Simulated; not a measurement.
Species: At III. Configuration: [Hg] 6p3. Method: Dirac Kohn-Sham, PBE, spin-unpolarised, spherical densities, point nucleus; open shells are shared between the two j in proportion to 2j + 1; speed of light set to 274.072 atomic units (2 times the physical value, a model run); computed with a radial shooting solver on a logarithmic mesh with Libxc functionals.

Normalised radial functions P(r) = r R(r) (large component), r in bohr:

```
   r/bohr * 6s1/2 (the largest magnitude, 0.819, reaches the edge; | marks zero)
 0.001698                             |*
 0.002283                             | *
 0.003095                             | *
 0.004194                             | *
 0.005639                             |  *
 0.007642                             |  *
  0.01027                             |  *
  0.01392                             | *
  0.01887                             |*
  0.02537                            *|
  0.03439                         *   |
  0.04623                        *    |
  0.06266                         *   |
  0.08492                             |*
   0.1142                             |     *
   0.1547                             |     *
   0.2097                            *|
   0.2819                    *        |
   0.3821                       *     |
   0.5137                             |     *
   0.6962                             |             *
   0.9436                             |   *
    1.269              *              |
    1.719  *                          |
     2.33      *                      |
    3.133                 *           |
    4.246                         *   |
    5.708                            *|
    7.736                             *
```

6s1/2: eigenvalue -33.022 eV, 5 radial nodes at r = 0.0214, 0.0811, 0.203, 0.448, 1.01 bohr, <r> = 2.06 bohr, 90 % of the charge inside 2.94 bohr.

The run behind this needed 0.18 s on one thread (processor not recorded).
